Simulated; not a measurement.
Cost and result for the atomization energy of CH₆AlBClGa (`[CH3][Al]([GaH2])[BH]Cl`) (11 atoms, 10 bonds).

```
atom    x (Å)    y (Å)    z (Å)
  C1   0.8090   1.4048  -1.1063
 Al2   0.0591  -0.0759  -0.0535
 Ga3  -0.1374  -0.0056   2.4612
  B4  -0.6854  -1.7971  -1.0627
 Cl5  -2.3859  -1.7847  -1.5174
  H6   1.0590   2.2874  -0.5151
  H7   0.1041   1.7052  -1.8886
  H8   1.7193   1.0730  -1.6180
  H9  -1.4125   0.5520   3.2140
 H10   0.9950  -0.5412   3.4291
 H11  -0.1245  -2.8179  -1.3427
```

Charge 0, multiplicity 1. Correlated methods include outer-core shells of Ga, which these sets cover unevenly. Scalar relativity is left out up to krypton. All single points use the PBE0-D4/def2-TZVP geometry. It is one conformer, not always the lowest. Program: an electronic-structure code. All runs use 4 threads of an Arm Neoverse V1 on a shared host. Times are those of one run each, without the atoms' runs, and a repeat can differ threefold. Electronic energies, without spin–orbit coupling; frozen cores. CCSD(T)/CBS adds CCSD(T) − MP2 in def2-TZVPP to the MP2 limit, and its time is that of the two runs behind it. T1 = 0.014. With those shells the extrapolation isn't a true limit. B3LYP takes the VWN-RPA correlation (the form of Gaussian; ORCA's B3LYP/G).

CCSD(T)/CBS is a level of theory with its own doubt, some kJ/mol a heavy atom from the limit and from the frozen cores, so smaller differences don't rank the functionals.

```
                            level  functions  wall time  atomization (kJ/mol)  difference from CCSD(T)/CBS  per bond
           LDA (SPW92)/def2-TZVPP        278      1.8 s                3721.0                        417.2      41.7
             revPBE-D4/def2-TZVPP        278      2.9 s                3263.8                        -40.0      -4.0
              BHLYP-D4/def2-TZVPP        278      5.5 s                3242.0                        -61.8      -6.2
          CAM-B3LYP-D4/def2-TZVPP        278        6 s                3304.8                          1.0       0.1
B3LYP-D4/def2-TZVPP (with forces)        278        8 s                3289.5                        -14.3      -1.4
                B2PLYP/def2-TZVPP        278        9 s                3257.3                        -46.5      -4.7
              PBE-QIDH/def2-TZVPP        278        9 s                3304.6                          0.8       0.1
                 CCSD(T)/def2-SVP        126       11 s                3141.5                       -162.3     -16.2
                B97M-V/def2-TZVPP        278       14 s                3348.8                         45.0       4.5
 ωB97M-V/def2-TZVPP (with forces)        278       19 s                3308.0                          4.2       0.4
                   MP2/def2-QZVPP        523       35 s                3302.9                         -0.9      -0.1
               CCSD(T)/def2-TZVPP        278    5.1 min                3236.3                        -67.5      -6.8
                CCSD(T)/CBS(def2)          –    5.7 min                3303.8                          0.0       0.0
```

From PBE to PBE0 (25 % exact exchange), in def2-TZVPP and without D4, the atomization energy moves by −19.3 kJ/mol: exact exchange takes away binding that semilocal exchange gives to molecules. The D4 term adds +37.8 kJ/mol with B3LYP and +20.3 kJ/mol with PBE0; it sums over pairs of atoms, weighted by their polarisabilities, and B3LYP, whose exchange is more repulsive, gets the larger term. Leaving LDA and LC-ωPBE aside and taking each functional with its dispersion term where it has one, the values spread over 106.8 kJ/mol, from BHLYP-D4 to B97M-V. LDA lies +409.2 kJ/mol from PBE without D4, its usual overbinding.
